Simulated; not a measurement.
Calculated with an electronic-structure code (gas phase, PBE0-D4/def2-TZVP geometries, no zero-point term in ΔE). CCSD(T)/CBS adds triple-zeta CCSD(T) − MP2 to the extrapolated MP2 energy (def2 sets, frozen cores). This one scheme is used for every species. Functionals use def2-TZVPP. B3LYP here is the variant with VWN-RPA as its local correlation; programs differ in this. HSE06 is defined as in plane-wave codes. def2 core potentials past Kr. For Cd outer-core shells are correlated without core-valence functions, which leaves a few kJ/mol of doubt a bond. One conformer a species, not always the lowest.

`[NH2][Cd][OH]` + `CC` → `C[CH2][Cd][OH]` + NH₃  (formal exchange of groups at a Cd–N bond)

(1) Is it downhill or uphill in electronic energy at CCSD(T)/CBS, and by how much? (Estimate.)

(2) What do these levels give: LDA (SPW92), B3LYP-D4, r2SCANh-D4, BHLYP-D4, ωB97M-V, B3LYP, HSE06, MP2/def2-SVP, CCSD/def2-SVP, CCSD/def2-TZVPP, HF/CBS(def2), MP2/CBS(def2)? (An estimate is asked.)

Largest T1 diagnostic among the species: 0.016.

Results:

(1) The calculation gave: Uphill: ΔE = +0.13 eV.

(2) The calculation gave: LDA (SPW92) 0.09, B3LYP-D4 0.14, r2SCANh-D4 0.14, BHLYP-D4 0.16, ωB97M-V 0.14, B3LYP 0.18, HSE06 0.13, MP2/def2-SVP 0.15, CCSD/def2-SVP 0.18, CCSD/def2-TZVPP 0.14, HF/CBS(def2) 0.28, MP2/CBS(def2) 0.10 eV.

Leaving LDA and LC-ωPBE aside and taking each functional with its dispersion term where it has one, the values, not all of them listed here, spread over 0.08 eV, from HSE06-D4 to B97M-V. LDA lies −0.04 eV from PBE without D4. The D4 term adds −0.04 eV with B3LYP and −0.02 eV with PBE0; it sums over pairs of atoms, weighted by their polarisabilities, and B3LYP, whose exchange is more repulsive, gets the larger term.

Wall-clock times of runs on species here (4 to 10 atoms): PBE0-D4/def2-TZVPP single point (4 runs), 0.46 to 1.9 s each; B3LYP-D4/def2-TZVPP single point (4 runs), 0.83 to 2.8 s each; wB97M-V/def2-TZVPP single point (4 runs), 1.9 to 7.5 s each; PBE0-D4/def2-TZVP vibrational analysis (4 runs), 7.5 to 79 s each. They ran on 2 to 4 threads of AMD EPYC 7R13 or Arm Neoverse V2 (where recorded). Some hosts were shared with other jobs. The program was a development build.
